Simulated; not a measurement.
Cost against result

Saddle point of CH₁₀AlO₃Si, doublet (CH₆AlOSi ([CH3][Al][O][SiH3]) + H₂O + H₂O → CH₄AlO ([CH3][Al][OH]) + SiH₄O ([OH][SiH3]) + H₂O (still joined by a long Al–O bond); bonds formed: O2–H7, H5–O8; dative contacts that become bonds: Al1–O6; bonds broken: H5–O6, H7–O8; bonds weakened to dative contacts: Al1–O2), PBE0-D4/def2-TZVP structure:

Al1  (0.155, 1.278, 0.261)
O2  (0.675, -0.414, -0.352)
Si3  (0.477, -1.110, -1.840)
C4  (-1.634, 1.622, -0.496)
H5  (0.660, -0.482, 2.105)
O6  (0.103, 0.716, 2.008)
H7  (0.958, -1.094, 0.646)
O8  (1.066, -1.453, 1.753)
H9  (-0.879, -1.700, -1.973)
H10  (1.493, -2.184, -1.987)
H11  (0.676, -0.078, -2.887)
H12  (-1.603, 1.726, -1.585)
H13  (-2.068, 2.545, -0.100)
H14  (-2.318, 0.800, -0.253)
H15  (0.245, 1.354, 2.708)
H16  (1.994, -1.526, 1.993)
(Å)

Barriers are electronic and count from the start structure reached by relaxing down the imaginary mode. Spin–orbit coupling is left out.

Program: an electronic-structure code. Basis: as named in each row. Cores are frozen in the correlated methods; orbitals are unrestricted. B3LYP uses VWN-RPA correlation. Extrapolation: Hartree–Fock as exp(−7.88 √X), correlation as X^−2.97.

Times are rough, for one single point on 4 threads of a shared host (AMD EPYC 7R13), with one NVIDIA H100 (or a share of it) where marked.

The estimate by CCSD(T) at an estimated basis limit (MP2 extrapolated from triple and quadruple zeta, plus CCSD(T) − MP2 in triple zeta) is 37.3 kJ/mol.

```csv
method,basis,time (s),barrier (kJ/mol),method less estimate
HF,STO-3G,under 1,-35.3,-72.7
PBE-D4,STO-3G,under 1,-111.2,-148.6
SPW92,def2-SVP,1,-12.3,-49.6
B3LYP-D4,6-31G,2,-5.4,-42.8
PBE-D4,def2-SVP,2,9.7,-27.6
CAM-B3LYP-D4,def2-TZVPP,3 (H100),30.5,-6.8
PBE0-D4,def2-SVP,3,18.5,-18.9
B3LYP-D4,def2-TZVPP,3 (H100),31.6,-5.8
PBE-QIDH,def2-TZVPP,4 (H100),32.3,-5.0
B2PLYP,def2-TZVPP,4 (H100),34.6,-2.7
BHLYP-D4,def2-TZVPP,4 (H100),41.2,3.9
wB97X-V,def2-TZVPP,4 (H100),33.6,-3.7
wB97M-V,def2-TZVPP,4 (H100),35.6,-1.7
CCSD(T),def2-SVP,5 (H100),33.8,-3.6
BLYP-D4,def2-TZVPP,5 (H100),26.5,-10.9
r2SCAN0-D4,def2-TZVPP,5 (H100),28.8,-8.5
MP2,def2-QZVPP,6 (H100),32.2,-5.1
SPW92,def2-TZVPP,6 (H100),-2.2,-39.5
PBE-D4,def2-TZVPP,6 (H100),19.6,-17.7
r2SCAN-D4,def2-TZVPP,6 (H100),23.3,-14.1
B97M-V,def2-TZVPP,6 (H100),41.5,4.1
RPA on PBE,def2-TZVPP,6 (H100),35.0,-2.3
PBE0-D4,def2-TZVPP,7 (H100),27.2,-10.1
wB97M-V,def2-SVP,10,25.6,-11.7
CCSD(T),def2-TZVPP,30 (H100),36.2,-1.1
```

All methods are single points on the PBE0-D4 structures; a negative value means that the method puts the saddle structure below the start.

No T1 diagnostic of these runs exceeds 0.013. ⟨S²⟩ of the unrestricted Hartree–Fock references: 0.75 (a pure state has 0.75).

Labels in which every atom is bracketed show which atoms are joined, not bond orders.
